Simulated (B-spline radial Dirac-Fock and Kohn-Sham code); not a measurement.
**Auger decay of the 4s hole in Fr²⁺**

System: Fr²⁺, configuration [Xe] 4f14 5d10 6s2 6p5.

Input of the calculation (task.json; shells as n, l, electrons):

```json
{"items": [{
  "Z": 87,
  "q": 2,
  "cfg": [[1, 0, 2], [2, 0, 2], [2, 1, 6], [3, 0, 2], [3, 1, 6], [3, 2, 10], [4, 0, 2], [4, 1, 6], [4, 2, 10], [4, 3, 14], [5, 0, 2], [5, 1, 6], [5, 2, 10], [6, 0, 2], [6, 1, 5]],
  "A": 223,
  "rrms": 5.6951,
  "do": ["binding", "quiet", "decay"],
  "holes": ["K", "L1", "L2", "L3", "M1", "M2", "M3", "M4", "M5", "N1", "N2", "N3", "N4", "N5", "N6", "N7"]
}]}
```

Launch: `python xray_run.py task.json out`

Calculated with a radial atomic solver, using independent-particle rates on relativistic LDA orbitals of the hole state (multipoles up to L = 3, Coulomb Auger matrix elements, transition energies from Dirac-Fock). Kinetic energies are configuration averages from the vacuum level; the two-hole energies are estimated from single-hole states.

| transition | kinetic energy (eV) | width (meV) | share (%) |
| --- | --- | --- | --- |
| N1-N3O1 | 30.04 | 851 | 6.2 |
| N1-N2O4 | 42.59 | 1220 | 8.9 |
| N1-N2O5 | 47.77 | 1930 | 14.0 |
| N1-N3O2 | 86.82 | 1010 | 7.3 |
| N1-N3O3 | – | 999 | 7.2 |
| N1-N3O4 | 210.4 | 859 | 6.2 |
| N1-N3O5 | 215.9 | 1070 | 7.8 |
| N1-N5O1 | 299.2 | 440 | 3.2 |
| N1-N6O1 | 612.7 | 365 | 2.6 |
| N1-N7O1 | 620.0 | 474 | 3.4 |

A dash stands for an energy that rests on an unreliable hole state.

Coster-Kronig rates are the weakest part of this model and often come out 1.5 to 2.5 times too large. The listed channels hold 67 % of the non-radiative rate. Summed by principal shells, of 13.8 eV in all: NNO 78.6 %, NNN 10.9 %, NNP 8.1 %, NOO 2.0 %, NOP 0.4 %.
